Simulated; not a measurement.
Task: Predict a relaxed structure of Cu(hfac)(C2Me2) (C9H7CuF6O2), charge 0, singlet, at PBE-D4/def2-SVP.

Result: 
```xyz
25

Cu    0.295   -0.502    0.607
O    -1.011    0.959    0.618
C    -1.306    1.596   -0.439
C    -2.344    2.716   -0.207
F    -3.422    2.228    0.437
F    -2.767    3.286   -1.357
F    -1.802    3.687    0.561
C    -0.795    1.418   -1.741
C     0.200    0.470   -2.058
C     0.733    0.432   -3.508
F     0.798   -0.837   -3.953
F     1.980    0.953   -3.546
F    -0.037    1.138   -4.365
O     0.765   -0.368   -1.290
H    -1.178    2.059   -2.543
C     0.472   -1.364    2.368
C    -0.256   -1.002    3.594
C     1.249   -1.945    1.554
C     2.244   -2.870    0.990
H    -1.352   -1.059    3.441
H     0.018   -1.683    4.427
H    -0.028    0.038    3.903
H     2.535   -3.635    1.740
H     3.158   -2.328    0.673
H     1.849   -3.389    0.094
```
The metal has 4 neighbours: O 1.96 Å, O 1.96 Å, C 1.97 Å, C 1.97 Å. This is one stationary point.

The PBE-D4/def2-SVP relaxation behind this (25 atoms in its input) needed 67 s of wall time on one NVIDIA H100 GPU, with 2 threads of AMD EPYC 7R13. The host and GPU were shared, so the time is rough. The program was a development build.
